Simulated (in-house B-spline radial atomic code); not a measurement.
A calculation on Th2+: its settings, and results tabulated from the run. Level of theory: Dirac-Kohn-Sham LDA VWN5, spherical fractional occupations, Fermi nucleus of rms radius 5.7848 fm, inside a hard spherical wall at 3.8 bohr; calculated with a B-spline radial code for spherical atoms.

Command:
```bash
python run_scf.py task.json out
```
Settings (nuclear radius in fm, mass in u):
```
Z                90
configuration    [Xe] 4f14 5d9 5f2 6s2 6p6 6d1
hamiltonian      dirac
method           lda,vwn
spin_polarised   False
nucleus          fermi
rms_radius       5.7848
atomic_mass      232.03805
speed_of_light   137.035999084
wall_radius      3.8
```

Output (hartree, bohr):
```
 radial grid: 60 intervals, B-splines of order 8, outer radius 3.8 bohr

 iter        energy (Eh)    residual
    1      -26501.637715    1.39e+00
    2      -26503.826786    1.21e-01
    3      -26504.448126    5.10e-02
    4      -26504.483124    1.88e-02
    5      -26504.485181    5.39e-03
    6      -26504.485724    1.27e-03
    7      -26504.485746    6.64e-05
    8      -26504.485746    2.46e-05
    9      -26504.485746    1.19e-06
   10      -26504.485746    4.71e-08

 total energy                    -26504.48575
 kinetic                           32043.2077
 electron-nucleus                 -68002.0002
 Hartree                            9899.9996
 exchange-correlation               -445.6928

 first-order corrections (not in the total)
   Gaunt                            38.7903
   retardation                      -4.1013
   frequency dependence             -0.8894
   self-energy                      30.8147
   Uehling                          -7.4296
   Wichmann-Kroll                    0.3856

 orbital      occ     eigenvalue          <r>       <r^2>       <1/r>       r_max    small
 1s1/2      2.000     -4027.4704    0.0141163 0.000279075      117.71     0.00846  1.21e-01
 2s1/2      2.000      -746.4454    0.0585069  0.00412491     29.6319     0.05024  2.83e-02
 2p1/2      2.000      -720.1584    0.0474736  0.00285105     29.6201     0.03602  2.85e-02
 2p3/2      4.000      -594.1413    0.0574234  0.00401847     22.2109      0.0447  2.43e-02
 3s1/2      2.000      -187.2664     0.152231    0.026675     10.8079      0.1416  9.70e-03
 3p1/2      2.000      -175.1388     0.143085   0.0239867     10.7281      0.1312  9.67e-03
 3p3/2      4.000      -146.2807     0.161045   0.0301476     8.77171      0.1485  8.43e-03
 3d3/2      4.000      -126.5834     0.139021   0.0226813     8.67777      0.1143  8.33e-03
 3d5/2      6.000      -120.6543     0.144357    0.024327     8.27377       0.119  8.01e-03
 4s1/2      2.000       -47.2697     0.331861    0.124483      4.6305      0.3157  3.49e-03
 4p1/2      2.000       -41.8146     0.330402    0.124394     4.52545      0.3117  3.39e-03
 4p3/2      4.000       -34.3674     0.366623    0.152704      3.8481      0.3457  2.91e-03
 4d3/2      4.000       -25.5401     0.364411    0.153122     3.66755      0.3338  2.71e-03
 4d5/2      6.000       -24.1616     0.375404    0.162255     3.52527      0.3437  2.59e-03
 5s1/2      2.000       -10.6369     0.697146    0.543526     2.04217      0.6603  1.10e-03
 5p1/2      2.000        -8.5464     0.727126    0.593936      1.9319      0.6807  1.01e-03
 5p3/2      4.000        -6.8207     0.806568    0.730408     1.68285      0.7528  8.48e-04
 4f5/2      6.000       -12.5670     0.367538    0.158763     3.24902      0.2938  2.25e-03
 4f7/2      8.000       -12.2155     0.373043     0.16341     3.19566      0.2982  2.20e-03
 5d3/2      3.600        -3.7451     0.912243    0.945993     1.45749      0.8202  6.62e-04
 5d5/2      5.400        -3.4910      0.94106     1.00677     1.40488      0.8444  6.26e-04
 5f5/2      0.857        -0.4123      1.45832     2.48825    0.887896       1.138  2.68e-04
 5f7/2      1.143        -0.3864      1.48219     2.56481    0.871051       1.159  2.59e-04
 6s1/2      2.000        -1.9570      1.53978     2.63751    0.860531       1.417  2.65e-04
 6p1/2      2.000        -1.3561       1.6966      3.1947    0.769125       1.551  2.16e-04
 6p3/2      4.000        -1.0604      1.86392     3.82471    0.683549       1.738  1.79e-04
 6d3/2      0.400        -0.2749      2.15949     5.06365    0.577661       2.149  1.38e-04
 6d5/2      0.600        -0.2333      2.18592     5.18418    0.570614       2.195  1.37e-04
```

Cost of the run: 1.6 s on 1 thread of Arm Neoverse N1, with other jobs on the host.

For the Dirac Hamiltonian the kinetic term is c α·p + (β - 1)c².
